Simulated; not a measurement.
Isolated molecules relaxed with PBE0-D4/def2-TZVP; ΔE leaves out vibrations. CBS: MP2 limit from def2 TZ/QZ plus the TZ coupled-cluster correction, frozen cores. This one scheme is used for every species. DFT in def2-TZVPP. One conformer a species, not always the lowest.

Consider the substitution at a C–Al bond: `O[CH2][AlH][Cl]` + `NBF` → `OCNBF` + `[AlH2][Cl]`.

CCSD(T)/CBS gives +27.5 kJ/mol.

Problem. Another level gave +26.2 kJ/mol. Which?
A. HF/def2-TZVPP
B. CCSD/def2-TZVPP
C. r2SCAN-D4/def2-TZVPP
D. B2PLYP/def2-TZVPP

Solution. D. B2PLYP 26.2, r2SCAN-D4 30.2, CCSD/def2-TZVPP 21.4, HF/def2-TZVPP 9.6 kJ/mol.

Largest T1 diagnostic among the species: 0.012.

From PBE to PBE0 (25 % exact exchange), in def2-TZVPP and without D4, ΔE moves by −4.1 kJ/mol. In def2-TZVPP, CCSD(T) changes the Hartree–Fock value by +13.3 kJ/mol (the triples alone add +1.5 kJ/mol) and MP2 changes it by +15.8 kJ/mol.

CCSD(T)/CBS has its own doubt, a few kJ/mol and more with outer-core shells, so smaller differences from it don't rank the levels.

Wall times of runs on species here (4 to 10 atoms): PBE0-D4/def2-TZVPP single point (4 runs), 0.45 to 2.7 s each; CCSD(T)/def2-TZVPP single point (4 runs), 0.85 to 72 s each. They ran on 2 to 4 threads of various Arm Neoverse and Intel Xeon processors (where recorded). Some hosts were shared, so the times are rough. The program was a development build.
